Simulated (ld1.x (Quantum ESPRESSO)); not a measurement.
# Scattering properties, PAW potential for cerium

| Quantity | Value |
| --- | --- |
| Element | cerium |
| Generator | ld1.x (Quantum ESPRESSO) 7.5 |
| Type | PAW |
| Functional | revPBE |
| Relativity | scalar-relativistic |
| Frozen core | [Kr] 4d10 |
| Valence charge | 12 |
| Reference configuration | 4f1 5s2 5p6 5d1 6s2 6p0 |
| Partial waves | 5s (bound): rcut 2.16, rcutus 2.42 bohr; 6s (bound): rcut 2.16, rcutus 2.42 bohr; 5p (bound): rcut 3.16, rcutus 3.74 bohr; 6p (bound, empty): rcut 3.16, rcutus 3.74 bohr; 5d (bound): rcut 2.84, rcutus 3.58 bohr; 5d channel at 2.3 Ry: rcut 2.84, rcutus 3.58 bohr; 4f (bound): rcut 1.52, rcutus 1.68 bohr; 4f channel at 3.35 Ry: rcut 1.52, rcutus 1.68 bohr |
| Local potential | all-electron potential smoothed inside 1.36 bohr (lloc = -1) |
| Core correction | Bessel-smoothed model core inside 1.15 bohr |
| Augmentation charge | BESSEL, radius 1.48 bohr |

The phase is arctan(r·u′/u) with u = r·R(r), unwrapped; energies in Ry, scanned from -5 to 5 Ry. A pole is an energy at which the radial function vanishes at the test radius. The pseudo phase is shifted by a multiple of π to meet the all-electron one at the reference energy, and phase errors are pseudo minus all-electron; the curves can meet again beyond the range given. Levels narrower than the energy grid can be missing from the lists of poles.

Problem. For each channel, where are the poles, and over which energies does the pseudopotential scatter like the atom?

Solution.

| channel | radius (bohr) | reference energy (Ry) | poles, all-electron | poles, pseudo | unbroken range about the reference energy with phases within 0.05 rad | phase error 1 Ry above the reference energy (rad) |
| --- | --- | --- | --- | --- | --- | --- |
| s | 4.04 | -0.27 | -2.98, 0.67, 4.60 | -2.98, 0.67, 4.73 | below 2.2 | +0.000 |
| p | 4.04 | -0.10 | -1.68, 1.37 | -1.68, -0.29, 0.34 | -0.2 to 0.0 | -0.480 |
| d | 4.04 | -0.22 | 0.01, 2.72 | 0.00, 2.71 | below 1.0 | -0.017 |
| f | 4.04 | -0.39 | -0.38, 1.74, 4.76 | -0.38, 1.74, 4.76 | the whole range | +0.003 |

Note: ghost state, extra bound levels that the all-electron valence spectrum of the same l lacks: s at -112.1 eV (p not tested). A true bound ghost makes a file unfit for plane-wave use. Its overlap operator is not positive definite in a basis up to 400 Ry (lowest eigenvalue p -1.07), so the file is unfit for use: the generalised eigenproblem breaks down once the basis is large enough, and its test numbers describe a broken file.

Phases in the f channel:

| E (Ry) | all-electron | pseudo |
| --- | --- | --- |
| -5.00 | 1.463 | 1.463 |
| -4.74 | 1.460 | 1.460 |
| -4.48 | 1.457 | 1.457 |
| -4.22 | 1.454 | 1.454 |
| -3.96 | 1.451 | 1.451 |
| -3.70 | 1.447 | 1.447 |
| -3.44 | 1.443 | 1.443 |
| -3.18 | 1.438 | 1.438 |
| -2.92 | 1.433 | 1.433 |
| -2.66 | 1.427 | 1.427 |
| -2.40 | 1.420 | 1.420 |
| -2.14 | 1.412 | 1.412 |
| -1.88 | 1.403 | 1.403 |
| -1.62 | 1.393 | 1.393 |
| -1.36 | 1.379 | 1.379 |
| -1.10 | 1.362 | 1.362 |
| -0.84 | 1.339 | 1.339 |
| -0.58 | 1.299 | 1.299 |
| -0.32 | -1.804 | -1.804 |
| -0.06 | -1.902 | -1.902 |
| 0.20 | -2.012 | -2.011 |
| 0.46 | -2.258 | -2.256 |
| 0.72 | -3.073 | -3.067 |
| 0.98 | -4.151 | -4.148 |
| 1.24 | -4.495 | -4.493 |
| 1.50 | -4.634 | -4.633 |
| 1.76 | -4.717 | -4.717 |
| 2.02 | -4.785 | -4.784 |
| 2.28 | -4.858 | -4.857 |
| 2.54 | -4.968 | -4.967 |
| 2.80 | -5.231 | -5.229 |
| 3.06 | -6.372 | -6.369 |
| 3.32 | -7.394 | -7.394 |
| 3.58 | -7.627 | -7.627 |
| 3.84 | -7.721 | -7.721 |
| 4.10 | -7.775 | -7.774 |
| 4.36 | -7.811 | -7.811 |
| 4.62 | -7.840 | -7.840 |
| 4.88 | -7.866 | -7.865 |

The calculation behind this took 3.4 s of wall time on one thread (processor not recorded).
